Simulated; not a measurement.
Results of a calculation; reference values are marked as such.
Q: The table gives one normalised radial function P(r) = r R(r) (large component) of Po2+ in [Hg] 6p2 (r in bohr). Level of theory: Dirac Kohn-Sham, PBEsol, spin-unpolarised, spherical densities, point nucleus; open shells fill j = l - 1/2 first (a radial shooting solver on a logarithmic mesh with Libxc functionals).

r            P
0.0009396   0.0000
0.001482    0.0001
0.00232     0.0002
0.003661    0.0007
0.005776    0.0020
0.009113    0.0059
0.01426     0.0173
0.0225      0.0487
0.03551     0.1231
0.05602     0.2566
0.08768     0.3749
0.1383      0.2362
0.2183     -0.2876
0.3444     -0.5239
0.539       0.1966
0.8504      1.0052
1.342       0.8524
2.117       0.3037
3.313       0.0433
5.227       0.0015
8.248       0.0000

Which n and l does it have? It may be an empty orbital.

A: n = 5, l = 2: the number of nodes gives n - l - 1 = 2, the rise at small r points to l (for j = l - 1/2 the large component starts as r^gamma with gamma = sqrt(l^2 - (Z/c)^2) = 1.90 and the r^(l+1) term takes over further out; the orbital of l - 1 with the same j starts with the same power, but with a larger coefficient, and does not steepen), and the extent must fit the shell. The curve is that of 5d3/2; the two j differ most near the nucleus, where j = l - 1/2 has the larger amplitude, and in heavy atoms j = l - 1/2 is also the more compact. 5d3/2: eigenvalue -52.381 eV, 2 radial nodes at r = 0.174, 0.493 bohr, <r> = 1.15 bohr, 90 % of the charge inside 1.71 bohr.

Timing: the run behind this took 0.21 s (wall time) on one thread (processor not recorded).
